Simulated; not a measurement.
`OCS[SiH3]`. Charge 0, multiplicity 1.

| atom | x (Å) | y (Å) | z (Å) |
| --- | --- | --- | --- |
| O1 | 1.8424 | -0.2427 | 0.9666 |
| C2 | 0.9285 | 0.7795 | 0.7451 |
| S3 | -0.8171 | 0.3391 | 1.1148 |
| Si4 | -1.3414 | -0.5066 | -0.7634 |
| H5 | 1.6399 | -0.9777 | 0.3803 |
| H6 | 1.1738 | 1.5821 | 1.4399 |
| H7 | 0.9741 | 1.1750 | -0.2757 |
| H8 | -2.7072 | -1.0654 | -0.6268 |
| H9 | -0.3916 | -1.5950 | -1.1340 |
| H10 | -1.3014 | 0.5115 | -1.8467 |

(1) What are the harmonic wavenumbers in cm⁻¹ at PBE0-D4/def2-TZVP (finite differences of forces, unscaled)? (An estimate is asked.)

(2) Is this a minimum?

(3) Give the ideal-gas thermochemistry at 298.15 K and 1 bar (rigid rotor, harmonic oscillator; point group C1, symmetry number 1).

(4) And at 400, 500, 600, 800 and 1000 K?

(5) Rotational constants (cm⁻¹)?

## Answers

(1) Computed: 58, 94, 165, 303, 400, 521, 624, 629, 683, 911, 924, 936, 961, 1101, 1195, 1322, 1395, 1486, 2192, 2216, 2253, 3035, 3140, 3845.

(2) Yes, all 24 modes are real.

(3) Zero-point energy 181.8 kJ/mol; H(298) − E = 201.6 kJ/mol; entropy 340.3 J/(mol·K), of which translation 165.5, rotation 110.4, vibration 64.3; G(298) − E = 100.2 kJ/mol. Modes under 100 cm⁻¹ are hindered rotations or soft bends, so the harmonic entropy is rough.

(4) 
```tsv
T (K)	H − E (kJ/mol)	S (J/mol/K)	G − E (kJ/mol)
400	212.7	372.1	63.9
500	225.4	400.3	25.2
600	239.5	426.0	-16.1
800	271.1	471.4	-106.0
1000	306.1	510.4	-204.2
```

(5) 0.253, 0.08871, 0.07297.

Wall-clock times of runs on this molecule (10 atoms): PBE0-D4/def2-TZVP relaxation, 50 s; PBE0-D4/def2-TZVP vibrational analysis, 3 min. They ran on 2 threads of Arm Neoverse V1. The hosts were shared, and the program was a development build.
